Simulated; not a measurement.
Consider the isomerisation: `C=C=C[SiH](C)F` → `CC1(F)C=C1[SiH3]`.

Gas-phase electronic energies from the program, PBE0-D4/def2-TZVP geometries. CBS: MP2 limit from def2 TZ/QZ plus the TZ coupled-cluster correction, frozen cores. DFT in def2-TZVPP. B3LYP here is the variant with VWN-RPA as its local correlation; programs differ in this. Each species was taken in one conformer, which may not be the lowest.

```tsv
level	ΔE (eV)	difference from CCSD(T)/CBS
PBE-D4	2.95	-0.20
PBE0-D4	2.95	-0.20
B3LYP-D4	3.19	0.04
ωB97X-V	2.92	-0.23
B2PLYP	3.18	0.03
PBE	2.95	-0.20
PBE0	2.95	-0.20
B3LYP	3.19	0.04
HF/def2-TZVPP	3.23	0.08
CCSD/def2-TZVPP	3.13	-0.02
CCSD(T)/def2-TZVPP	3.12	-0.03
HF/def2-QZVPP	3.25	0.10
MP2/def2-QZVPP	3.12	-0.03
HF/CBS(def2)	3.25	0.10
MP2/CBS(def2)	3.13	-0.02
CCSD/CBS(def2)	3.17	0.02
CCSD(T)/CBS	3.15	0
```

Largest T1 diagnostic among the species: 0.012.

In def2-TZVPP, CCSD(T) changes the Hartree–Fock value by −0.11 eV (the triples alone add −0.02 eV) and MP2 changes it by −0.13 eV.

CCSD(T)/CBS has its own doubt, a few kJ/mol and more with outer-core shells, so smaller differences from it don't rank the levels.

Wall-clock times of runs on species here (13 atoms): PBE-D4/def2-TZVPP single point (2 runs), 2.7 to 3.8 s each; CCSD(T)/def2-TZVPP single point (2 runs), 7.9 to 12 min each. They ran on 4 threads of Arm Neoverse V2 or Intel Xeon at 2.6 GHz. The hosts were shared, and the program was a development build.
